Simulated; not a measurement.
Calculated with an electronic-structure code (gas phase, PBE0-D4/def2-TZVP geometries, no zero-point term in ΔE). CCSD(T)/CBS adds triple-zeta CCSD(T) − MP2 to the extrapolated MP2 energy (def2 sets, frozen cores). DFT in def2-TZVPP. HSE06 is defined as in plane-wave codes. def2 core potentials past Kr. For I outer-core shells are correlated without core-valence functions, which leaves a few kJ/mol of doubt a bond. One conformer a species, not always the lowest.

Reaction (substitution at a C–C bond): `F/C(Cl)=C\C(F)F` + HI → `FC(F)I` + `C=C(F)Cl`

| level | ΔE (kJ/mol) | difference from CCSD(T)/CBS |
| --- | --- | --- |
| LDA (SPW92) | 34.9 | 3.8 |
| BLYP-D4 | 20.9 | -10.2 |
| PBE0-D4 | 32.3 | 1.2 |
| r2SCAN0-D4 | 34.3 | 3.2 |
| ωB97M-V | 34.5 | 3.4 |
| B2PLYP | 31.2 | 0.1 |
| revPBE | 19.5 | -11.6 |
| r2SCAN | 27.4 | -3.7 |
| PBE0 | 31.6 | 0.5 |
| r2SCAN0 | 33.6 | 2.5 |
| HSE06 | 31.1 | 0.0 |
| CAM-B3LYP | 36.5 | 5.4 |
| RPA@PBE/def2-TZVPP | 37.5 | 6.4 |
| HF/def2-TZVPP | 45.2 | 14.1 |
| SCS-MP2/def2-TZVPP | 34.7 | 3.6 |
| CCSD/def2-TZVPP | 40.5 | 9.4 |
| CCSD(T)/CBS | 31.1 | 0 |

(1) What do rigid-rotor, harmonic-oscillator terms from PBE0-D4/def2-TZVP frequencies (298.15 K, 1 bar) make of the CCSD(T)/CBS value? (Estimate.)

Largest T1 diagnostic among the species: 0.012.

Results:

(1) Computed: ΔZPE = +8.3 kJ/mol, ΔH = +36.6 kJ/mol, ΔS = 22 J/(mol·K), ΔG = +30.2 kJ/mol.

From BLYP to BHLYP (50 % exact exchange), in def2-TZVPP and without D4, ΔE moves by +17.4 kJ/mol. In def2-TZVPP, CCSD(T) changes the Hartree–Fock value by −7.5 kJ/mol (the triples alone add −2.8 kJ/mol) and MP2 changes it by −11.0 kJ/mol. At CCSD(T), def2-SVP lies +27.5 kJ/mol from the extrapolated value and def2-TZVPP +6.6 kJ/mol.

CCSD(T)/CBS has its own doubt, a few kJ/mol and more with outer-core shells, so smaller differences from it don't rank the levels.

Wall times of runs on species here (2 to 9 atoms): BLYP-D4/def2-TZVPP single point (4 runs), 0.3 to 3 s each; CCSD(T)/def2-SVP single point (4 runs), 0.35 to 11 s each; r2SCAN0-D4/def2-TZVPP single point (4 runs), 0.6 to 7 s each; wB97M-V/def2-TZVPP single point (4 runs), 1.2 to 13 s each; PBE0-D4/def2-TZVP relaxation (4 runs), 2 to 31 s each; PBE0-D4/def2-TZVP vibrational analysis (4 runs), 3.6 s to 2.5 min each. They ran on 2 to 4 threads (processor not recorded). The program was a development build.
